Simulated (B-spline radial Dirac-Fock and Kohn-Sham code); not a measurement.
## Elastic scattering of 47.9 keV electrons by atomic seaborgium

Model: relativistic (Dirac) partial waves in the static field of the Dirac-Fock atom with Furness-McCarthy exchange, without polarisation or absorption potentials. Program: a B-spline atomic structure program.

| θ (°) | dσ/dΩ (a₀²/sr) | Sherman function |
| --- | --- | --- |
| 0 | 698 | 0.000 |
| 10 | 0.917 | 0.002 |
| 20 | 0.106 | -0.008 |
| 30 | 0.0296 | -0.019 |
| 40 | 0.0111 | 0.016 |
| 50 | 0.00509 | 0.113 |
| 60 | 0.00275 | 0.216 |
| 70 | 0.00173 | 0.225 |
| 80 | 0.00126 | 0.082 |
| 90 | 0.00103 | -0.162 |
| 100 | 0.000940 | -0.400 |
| 110 | 0.000918 | -0.554 |
| 120 | 0.000937 | -0.604 |
| 130 | 0.000977 | -0.573 |
| 140 | 0.00102 | -0.491 |
| 150 | 0.00107 | -0.381 |
| 160 | 0.00111 | -0.258 |
| 170 | 0.00113 | -0.130 |
| 180 | 0.00114 | 0.000 |

The total elastic cross section is 1.68 a₀², the first transport cross section 0.0250 a₀² and the second, weighted with (3/2) sin²θ, 0.0466 a₀². The mean deflection is ⟨1 − cos θ⟩ = 0.0149, and 0.37 % of the collisions scatter beyond 90°.

On this grid of angles the cross section has a minimum near 110°.

Phase shifts modulo π (rad) for κ = −1 to −5: 0.113, 1.475, 0.529, -0.098, -0.549.

Values without a named source are computed, but for edge energies of neutral atoms, which are taken from tables.
